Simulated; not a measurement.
The same ligand exchange along the group Mg, Zn, Cd.

Isolated molecules relaxed with PBE0-D4/def2-TZVP; ΔE leaves out vibrations. CCSD(T)/CBS adds triple-zeta CCSD(T) − MP2 to the extrapolated MP2 energy (def2 sets, frozen cores). This one scheme is used for every species. Elements past krypton have def2 core potentials. For Br, Cd, Mg outer-core shells are correlated without core-valence functions, which leaves a few kJ/mol of doubt a bond. Scalar relativity is left out up to krypton.

Question: Order these by ΔE at CCSD(T)/CBS, lowest first. (Best estimate.)
A. `[CH3][Mg][Br]` + H–F → `[F][Mg][Br]` + CH₄
B. `[CH3][Cd][Br]` + H–F → `[F][Cd][Br]` + CH₄
C. `[CH3][Zn][Br]` + H–F → `[F][Zn][Br]` + CH₄

Answer: A (-185.1 kJ/mol), C (-75.4 kJ/mol), B (-42.8 kJ/mol).

Largest T1 diagnostic: 0.014, for `[F][Cd][Br]`.

Wall times of runs on species here: PBE0-D4/def2-TZVP vibrational analysis (8 runs), 1.2 s to 1.8 min each. They ran on 2 to 4 threads of Arm Neoverse V1 or Arm Neoverse V2 (where recorded). Some shared hosts; development build.
